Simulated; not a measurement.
Program: an electronic-structure code. Geometries: PBE0-D4/def2-TZVP. ΔE: electronic, gas phase. CBS: MP2 limit from def2 TZ/QZ plus the TZ coupled-cluster correction, frozen cores. This one scheme is used for every species. DFT in def2-TZVPP. Each species was taken in one conformer, which may not be the lowest.

Reaction (formal exchange of groups at the Al–N bond): `[AlH2][NH][SiH2][SiH3]` + `C=C(F)[SiH3]` → `C=C(F)[SiH2][AlH2]` + `N[SiH2][SiH3]`

```csv
level,ΔE (kcal/mol)
PBE0-D4,22.3
PBE,21.5
```

Problem. What does CCSD(T)/CBS give? (Estimate.)

Solution. The calculation gave: +25.8 kcal/mol. The listed levels differ from it by -3.5, -4.3 kcal/mol.

Largest T1 diagnostic among the species: 0.013.

CCSD(T)/CBS has its own doubt, a few kJ/mol and more with outer-core shells, so smaller differences from it don't rank the levels.

Wall-clock time of a run on species here: PBE0-D4/def2-TZVP vibrational analysis, 94 s. It ran on 2 threads of Arm Neoverse V2. Shared host; development build.
